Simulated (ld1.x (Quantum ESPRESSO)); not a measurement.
# PBE PAW dataset for lanthanum, scalar-relativistic all-electron reference.

* Element: lanthanum (La)
* Generator: ld1.x (Quantum ESPRESSO) 7.5
* Type: PAW
* Functional: PBE
* Relativity: scalar-relativistic
* Frozen core: [Kr] 4d10 5s2
* Valence charge: 9
* Reference configuration: 4f0 5p6 5d1 6s2 6p0
* Partial waves: 6s (bound): rcut 2.50, rcutus 3.25 bohr; 6s channel at 0.9 Ry: rcut 2.50, rcutus 3.25 bohr; 5p (bound): rcut 2.35, rcutus 2.75 bohr; 6p (bound, empty): rcut 2.35, rcutus 2.75 bohr; 5d (bound): rcut 2.25, rcutus 2.95 bohr; 5d channel at 0.15 Ry: rcut 2.25, rcutus 2.95 bohr; 4f (bound, empty): rcut 1.20, rcutus 1.35 bohr; 4f channel at 3.85 Ry: rcut 1.20, rcutus 1.35 bohr
* Local potential: all-electron potential smoothed inside 1.95 bohr (lloc = -1)
* Core correction: a·sin(br)/r model core inside 1.15 bohr
* Augmentation charge: BESSEL, radius 1.05 bohr

(1) Is a potential produced?

## Answers

(1) No. ld1.x (Quantum ESPRESSO) 7.5 stopped with "new_paw_hamiltonian: negative rho": the spherical valence density built from the smooth waves and the augmentation charge turned negative at some radius.

A run of the calculation behind this lasted 0.69 s of wall time on one thread (processor not recorded).
